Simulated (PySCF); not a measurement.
PySCF job for CH₆GeOSi, SMILES [CH2]1O[SiH2][GeH2]1, HF/def2-TZVP. Coordinates come from a TPSSh-D3(BJ)/def2-SVP optimisation. This is a generated structure with no PubChem entry under its InChIKey; it may be hypothetical.

```python
import numpy as np
from pyscf import gto, scf, dft, lo
from pyscf.data import radii
from pyscf.prop.polarizability import rks as pol

mol = gto.M(
    atom='''
    C    -1.49226722   -0.13457292    0.00000000
    O    -0.92544069   -1.46368362    0.00000000
    Si    0.76592693   -1.32811292   -0.00000000
    Ge    0.19628634    0.97772230    0.00000000
    H    -2.11963863    0.00844172    0.89530297
    H    -2.11963864    0.00844172   -0.89530298
    H     1.38996312   -1.94494928   -1.20376838
    H     1.38996312   -1.94494928    1.20376839
    H     0.40616991    1.84819441    1.25287354
    H     0.40616990    1.84819441   -1.25287354
    ''',
    basis='def2-TZVP',
    charge=0,
    spin=0,
    symmetry=True,
    max_memory=1600,
    verbose=4,
)
mf = scf.RHF(mol).density_fit(auxbasis='def2-universal-jkfit')
mf.conv_tol = 1e-10
mf.max_cycle = 100
mf.kernel()
mf.analyze()

# [left out here: the lines that compute and print the populations, bond orders and multipoles]
```

Log of the run:

```
[...]
MO #110 (A' #72), energy= 1.92716869436047 occ= 0
MO #111 (A' #73), energy= 2.02954373274033 occ= 0
MO #112 (A' #74), energy= 2.09545586814741 occ= 0
MO #113 (A" #39), energy= 2.10985360104891 occ= 0
MO #114 (A' #75), energy= 2.13300249454825 occ= 0
MO #115 (A" #40), energy= 2.14909636702882 occ= 0
MO #116 (A' #76), energy= 2.17296775924274 occ= 0
MO #117 (A" #41), energy= 2.17668109858306 occ= 0
MO #118 (A' #77), energy= 2.19421130033691 occ= 0
MO #119 (A' #78), energy= 2.22570249116192 occ= 0
MO #120 (A' #79), energy= 2.26873080847255 occ= 0
MO #121 (A" #42), energy= 2.32044753048558 occ= 0
MO #122 (A" #43), energy= 2.36829837106446 occ= 0
MO #123 (A' #80), energy= 2.37564020318099 occ= 0
MO #124 (A" #44), energy= 2.41796610177985 occ= 0
MO #125 (A' #81), energy= 2.46868198503327 occ= 0
MO #126 (A" #45), energy= 2.48216346348903 occ= 0
MO #127 (A' #82), energy= 2.51335652466182 occ= 0
MO #128 (A" #46), energy= 2.60015782117192 occ= 0
MO #129 (A' #83), energy= 2.62822414315255 occ= 0
MO #130 (A" #47), energy= 2.68759814725679 occ= 0
MO #131 (A' #84), energy= 2.70696471122146 occ= 0
MO #132 (A' #85), energy= 2.72787412846156 occ= 0
MO #133 (A" #48), energy= 2.75823973245538 occ= 0
MO #134 (A' #86), energy= 2.77349195233028 occ= 0
MO #135 (A' #87), energy= 2.86004884069644 occ= 0
MO #136 (A" #49), energy= 2.91026579642664 occ= 0
MO #137 (A" #50), energy= 2.98943874727462 occ= 0
MO #138 (A' #88), energy= 3.00098396778068 occ= 0
MO #139 (A' #89), energy= 3.03040702548021 occ= 0
MO #140 (A' #90), energy= 3.09021903027875 occ= 0
MO #141 (A" #51), energy= 3.10435595170409 occ= 0
MO #142 (A' #91), energy= 3.1770847736547 occ= 0
MO #143 (A" #52), energy= 3.18191972367097 occ= 0
MO #144 (A' #92), energy= 3.21497042898458 occ= 0
MO #145 (A" #53), energy= 3.30151732194709 occ= 0
MO #146 (A' #93), energy= 3.32969865205353 occ= 0
MO #147 (A" #54), energy= 3.33919910582935 occ= 0
MO #148 (A" #55), energy= 3.45402034127733 occ= 0
MO #149 (A' #94), energy= 3.46605500658031 occ= 0
MO #150 (A' #95), energy= 3.60107741334104 occ= 0
MO #151 (A' #96), energy= 3.62365750135161 occ= 0
MO #152 (A" #56), energy= 3.67529053903231 occ= 0
MO #153 (A' #97), energy= 3.69969173362391 occ= 0
MO #154 (A" #57), energy= 3.7270505177401 occ= 0
MO #155 (A' #98), energy= 3.8442711896616 occ= 0
MO #156 (A' #99), energy= 3.89482446643034 occ= 0
MO #157 (A" #58), energy= 3.95769995115086 occ= 0
MO #158 (A' #100), energy= 4.01305505308389 occ= 0
MO #159 (A" #59), energy= 4.51984637795458 occ= 0
MO #160 (A' #101), energy= 4.63969617975772 occ= 0
MO #161 (A' #102), energy= 4.84420928440129 occ= 0
MO #162 (A" #60), energy= 4.85796928882135 occ= 0
MO #163 (A' #103), energy= 4.93104355485814 occ= 0
MO #164 (A' #104), energy= 5.25688103470949 occ= 0
MO #165 (A" #61), energy= 5.66136667596045 occ= 0
MO #166 (A' #105), energy= 5.66409269198924 occ= 0
MO #167 (A' #106), energy= 5.75633794189661 occ= 0
MO #168 (A" #62), energy= 5.81831581424058 occ= 0
MO #169 (A" #63), energy= 6.17178350267061 occ= 0
MO #170 (A' #107), energy= 6.20145799472665 occ= 0
MO #171 (A' #108), energy= 6.3805359474173 occ= 0
MO #172 (A' #109), energy= 6.42779134038435 occ= 0
MO #173 (A" #64), energy= 6.75346186788341 occ= 0
MO #174 (A' #110), energy= 6.92722999674653 occ= 0
MO #175 (A' #111), energy= 7.05993983708154 occ= 0
MO #176 (A" #65), energy= 7.10579281863247 occ= 0
MO #177 (A" #66), energy= 7.27187411325851 occ= 0
MO #178 (A' #112), energy= 7.29273562188046 occ= 0
MO #179 (A' #113), energy= 7.50282597398241 occ= 0
MO #180 (A' #114), energy= 7.57458381256812 occ= 0
MO #181 (A' #115), energy= 11.4645095592166 occ= 0
MO #182 (A' #116), energy= 23.2785793911308 occ= 0
MO #183 (A' #117), energy= 45.3782490246608 occ= 0
 ** Mulliken pop on meta-lowdin orthogonal AOs  **
 ** Mulliken pop  **
pop of  0 C 1s            1.99999
pop of  0 C 2s            1.05385
pop of  0 C 3s            0.00281
pop of  0 C 4s            0.00198
pop of  0 C 5s            0.00016
pop of  0 C 2px           1.10222
pop of  0 C 2py           0.82960
pop of  0 C 2pz           1.11981
pop of  0 C 3px           0.00331
pop of  0 C 3py           0.00277
pop of  0 C 3pz           0.00293
pop of  0 C 4px           0.00085
pop of  0 C 4py           0.00109
pop of  0 C 4pz           0.00073
pop of  0 C 3dxy          0.00457
pop of  0 C 3dyz          0.00287
pop of  0 C 3dz^2         0.00327
pop of  0 C 3dxz          0.00237
pop of  0 C 3dx2-y2       0.00250
pop of  0 C 4dxy          0.00008
pop of  0 C 4dyz          0.00011
pop of  0 C 4dz^2         0.00035
pop of  0 C 4dxz          0.00059
pop of  0 C 4dx2-y2       0.00053
pop of  0 C 4f-3          0.00027
pop of  0 C 4f-2          0.00018
pop of  0 C 4f-1          0.00015
pop of  0 C 4f+0          0.00005
pop of  0 C 4f+1          0.00119
pop of  0 C 4f+2          0.00004
pop of  0 C 4f+3          0.00027
pop of  1 O 1s            1.99999
pop of  1 O 2s            1.65702
pop of  1 O 3s            0.00233
pop of  1 O 4s            0.00132
pop of  1 O 5s            0.00008
pop of  1 O 2px           1.60266
pop of  1 O 2py           1.53062
pop of  1 O 2pz           1.88136
pop of  1 O 3px           0.00319
pop of  1 O 3py           0.00379
pop of  1 O 3pz           0.00766
pop of  1 O 4px           0.00345
pop of  1 O 4py           0.00119
pop of  1 O 4pz           0.00161
pop of  1 O 3dxy          0.00199
pop of  1 O 3dyz          0.00121
pop of  1 O 3dz^2         0.00247
pop of  1 O 3dxz          0.00175
pop of  1 O 3dx2-y2       0.00501
pop of  1 O 4dxy          0.00020
pop of  1 O 4dyz          0.00011
pop of  1 O 4dz^2         0.00032
pop of  1 O 4dxz          0.00032
pop of  1 O 4dx2-y2       0.00042
pop of  1 O 4f-3          0.00003
pop of  1 O 4f-2          0.00001
pop of  1 O 4f-1          0.00013
pop of  1 O 4f+0          0.00014
pop of  1 O 4f+1          0.00016
pop of  1 O 4f+2          0.00001
pop of  1 O 4f+3          0.00024
pop of  2 Si 1s           2.00000
pop of  2 Si 2s           1.99991
pop of  2 Si 3s           1.01350
pop of  2 Si 4s           0.00419
pop of  2 Si 5s           0.00018
pop of  2 Si 2px          1.99999
pop of  2 Si 2py          1.99999
pop of  2 Si 2pz          2.00000
pop of  2 Si 3px          0.46322
pop of  2 Si 3py          0.82584
pop of  2 Si 3pz          0.80770
pop of  2 Si 4px          0.01037
pop of  2 Si 4py          0.00804
pop of  2 Si 4pz          0.00968
pop of  2 Si 5px          0.00114
pop of  2 Si 5py          0.00016
pop of  2 Si 5pz          0.00040
pop of  2 Si 6px          0.00002
pop of  2 Si 6py          0.00001
pop of  2 Si 6pz          0.00001
pop of  2 Si 3dxy         0.00687
pop of  2 Si 3dyz         0.00383
pop of  2 Si 3dz^2        0.01246
pop of  2 Si 3dxz         0.01941
pop of  2 Si 3dx2-y2      0.01884
pop of  2 Si 4dxy         0.00136
pop of  2 Si 4dyz         0.00270
pop of  2 Si 4dz^2        0.00108
pop of  2 Si 4dxz         0.00226
pop of  2 Si 4dx2-y2      0.00263
pop of  2 Si 4f-3         0.00089
pop of  2 Si 4f-2         0.00034
pop of  2 Si 4f-1         0.00070
pop of  2 Si 4f+0         0.00051
pop of  2 Si 4f+1         0.00095
pop of  2 Si 4f+2         0.00072
pop of  2 Si 4f+3         0.00029
pop of  3 Ge 1s           1.99998
pop of  3 Ge 2s           1.99980
pop of  3 Ge 3s           1.99921
pop of  3 Ge 4s           1.12071
pop of  3 Ge 5s           0.00164
pop of  3 Ge 6s           0.00146
pop of  3 Ge 2px          1.99997
pop of  3 Ge 2py          1.99997
pop of  3 Ge 2pz          1.99997
pop of  3 Ge 3px          1.99984
pop of  3 Ge 3py          1.99986
pop of  3 Ge 3pz          1.99986
pop of  3 Ge 4px          0.75342
pop of  3 Ge 4py          0.89962
pop of  3 Ge 4pz          0.83078
pop of  3 Ge 5px          0.00364
pop of  3 Ge 5py          0.00624
pop of  3 Ge 5pz          0.00531
pop of  3 Ge 6px          0.00030
pop of  3 Ge 6py          0.00062
pop of  3 Ge 6pz          0.00031
pop of  3 Ge 3dxy         1.99977
pop of  3 Ge 3dyz         1.99966
pop of  3 Ge 3dz^2        1.99981
pop of  3 Ge 3dxz         1.99993
pop of  3 Ge 3dx2-y2      1.99981
pop of  3 Ge 4dxy         0.00635
pop of  3 Ge 4dyz         0.00468
pop of  3 Ge 4dz^2        0.00552
pop of  3 Ge 4dxz         0.00055
pop of  3 Ge 4dx2-y2      0.00283
pop of  3 Ge 5dxy         0.00390
pop of  3 Ge 5dyz         0.00106
pop of  3 Ge 5dz^2        0.00315
pop of  3 Ge 5dxz         0.00015
pop of  3 Ge 5dx2-y2      0.00139
pop of  3 Ge 6dxy         0.00014
pop of  3 Ge 6dyz         0.00105
pop of  3 Ge 6dz^2        0.00017
pop of  3 Ge 6dxz         0.00015
pop of  3 Ge 6dx2-y2      0.00044
pop of  3 Ge 4f-3         0.00027
pop of  3 Ge 4f-2         0.00005
pop of  3 Ge 4f-1         0.00132
pop of  3 Ge 4f+0         0.00008
pop of  3 Ge 4f+1         0.00011
pop of  3 Ge 4f+2         0.00044
pop of  3 Ge 4f+3         0.00079
pop of  4 H 1s            0.89252
pop of  4 H 2s            0.00500
pop of  4 H 3s            0.00211
pop of  4 H 2px           0.00061
pop of  4 H 2py           0.00012
pop of  4 H 2pz           0.00099
pop of  5 H 1s            0.89252
pop of  5 H 2s            0.00500
pop of  5 H 3s            0.00211
pop of  5 H 2px           0.00061
pop of  5 H 2py           0.00012
pop of  5 H 2pz           0.00099
pop of  6 H 1s            1.12877
pop of  6 H 2s            0.00347
pop of  6 H 3s            0.00126
pop of  6 H 2px           0.00093
pop of  6 H 2py           0.00118
pop of  6 H 2pz           0.00378
pop of  7 H 1s            1.12877
pop of  7 H 2s            0.00347
pop of  7 H 3s            0.00126
pop of  7 H 2px           0.00093
pop of  7 H 2py           0.00118
pop of  7 H 2pz           0.00378
pop of  8 H 1s            1.08895
pop of  8 H 2s            0.00252
pop of  8 H 3s            0.00051
pop of  8 H 2px           0.00007
pop of  8 H 2py           0.00097
pop of  8 H 2pz           0.00198
pop of  9 H 1s            1.08895
pop of  9 H 2s            0.00252
pop of  9 H 3s            0.00051
pop of  9 H 2px           0.00007
pop of  9 H 2py           0.00097
pop of  9 H 2pz           0.00198
 [note: PySCF takes these on meta-Lowdin orbitals]
 ** Mulliken atomic charges  **
charge of    0C =     -0.14147
charge of    1O =     -0.71078
charge of    2Si =      0.77983
charge of    3Ge =      0.34392
charge of    4H =      0.09864
charge of    5H =      0.09864
charge of    6H =     -0.13939
charge of    7H =     -0.13939
charge of    8H =     -0.09500
charge of    9H =     -0.09500
Dipole moment(X, Y, Z, Debye):  0.60635,  1.35533, -0.00000
Mulliken charges [-0.1151 -0.5223  0.4204  0.1325  0.1095  0.1095 -0.0541 -0.0541 -0.0132
 -0.0132] spin [0. 0. 0. 0. 0. 0. 0. 0. 0. 0.]
lowdin charges [-0.4422 -0.0512  0.1508  0.4002  0.107   0.107  -0.0594 -0.0594 -0.0764
 -0.0764] spin [0. 0. 0. 0. 0. 0. 0. 0. 0. 0.]
meta_lowdin charges [-0.1415 -0.7108  0.7798  0.3439  0.0986  0.0986 -0.1394 -0.1394 -0.095
 -0.095 ] spin [0. 0. 0. 0. 0. 0. 0. 0. 0. 0.]
IAO charges [-0.2366 -0.7443  0.8939  0.4371  0.1266  0.1266 -0.1775 -0.1775 -0.1243
 -0.1243] spin [0. 0. 0. 0. 0. 0. 0. 0. 0. 0.]
bond order C1-O2: Mayer 0.891, Wiberg (Lowdin) 1.428
bond order C1-Si3: Mayer 0.008, Wiberg (Lowdin) 0.324
bond order O2-Si3: Mayer 1.013, Wiberg (Lowdin) 1.426
bond order C1-Ge4: Mayer 0.885, Wiberg (Lowdin) 1.056
bond order O2-Ge4: Mayer -0.006, Wiberg (Lowdin) 0.165
bond order Si3-Ge4: Mayer 0.992, Wiberg (Lowdin) 1.065
bond order C1-H5: Mayer 0.964, Wiberg (Lowdin) 0.919
bond order C1-H6: Mayer 0.964, Wiberg (Lowdin) 0.919
bond order Si3-H7: Mayer 0.953, Wiberg (Lowdin) 0.959
bond order Si3-H8: Mayer 0.953, Wiberg (Lowdin) 0.959
bond order Ge4-H9: Mayer 0.967, Wiberg (Lowdin) 0.949
bond order Ge4-H10: Mayer 0.967, Wiberg (Lowdin) 0.949
dipole / D [ 0.6064  1.3553 -0.    ] traceless quadrupole (Buckingham) / D A [[ 2.6575 -4.4001  0.    ]
 [-4.4001 -3.576  -0.    ]
 [ 0.     -0.      0.9185]]
ESP charges [ 0.0199 -0.4282  0.4561  0.1022  0.0692  0.0692 -0.0933 -0.0933 -0.0508
 -0.0508]
Isotropic polarizability 68.1576547655
Polarizability anisotropy 15.8922491363
 [note: PySCF takes this from the diagonal elements only; the xy element, -4.215 bohr^3 in this frame, is left out, so the full anisotropy is larger]
```

The calculation finished and met its thresholds.
